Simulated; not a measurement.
Pa80+, configuration [Ne] 3s1 (the NIST ground configuration). Method: scalar-relativistic Kohn-Sham, HCTH/407, spin-polarised, spherical densities, finite nucleus; open shells are filled with parallel spins first (spin-orbit coupling, left out, can overturn this in heavy ions); Fermi nuclear charge, rms radius 5.6995 fm; computed with a radial shooting solver on a logarithmic mesh with Libxc functionals.

Unscreened Slater integrals over Kohn-Sham orbitals (hartree). They are taken over the spin-up orbitals. Empty in this configuration: 3p.

| integral | value |
|---|---|
| F0(3s,3s) | 6.4639 |
| F0(3s,2p) | 8.4198 |
| G1(3s,2p) | 0.91243 |
| F0(3s,2s) | 8.3166 |
| G0(3s,2s) | 0.74387 |
| F0(3s,1s) | 9.9087 |
| G0(3s,1s) | 0.57224 |
| F0(3s,3p) | 6.4510 |
| G1(3s,3p) | 4.1810 |
| F0(2p,2p) | 17.135 |
| F2(2p,2p) | 8.0636 |
| F0(2p,2s) | 16.269 |
| G1(2p,2s) | 9.4526 |
| F0(2p,1s) | 23.467 |
| G1(2p,1s) | 4.4419 |
| F0(2p,3p) | 8.5362 |
| F2(2p,3p) | 2.2494 |
| G0(2p,3p) | 0.91248 |
| G2(2p,3p) | 1.0143 |
| F0(2s,2s) | 15.757 |
| F0(2s,1s) | 22.553 |
| G0(2s,1s) | 2.4411 |
| F0(2s,3p) | 8.3613 |
| G1(2s,3p) | 0.72630 |
| F0(1s,1s) | 69.209 |
| F0(1s,3p) | 10.023 |
| G1(1s,3p) | 1.1593 |
| F0(3p,3p) | 6.4554 |
| F2(3p,3p) | 3.2040 |

Run time: the run behind this took 0.17 s (wall time) on one thread of Arm Neoverse N1. The host was shared with other jobs, which can slow a run.
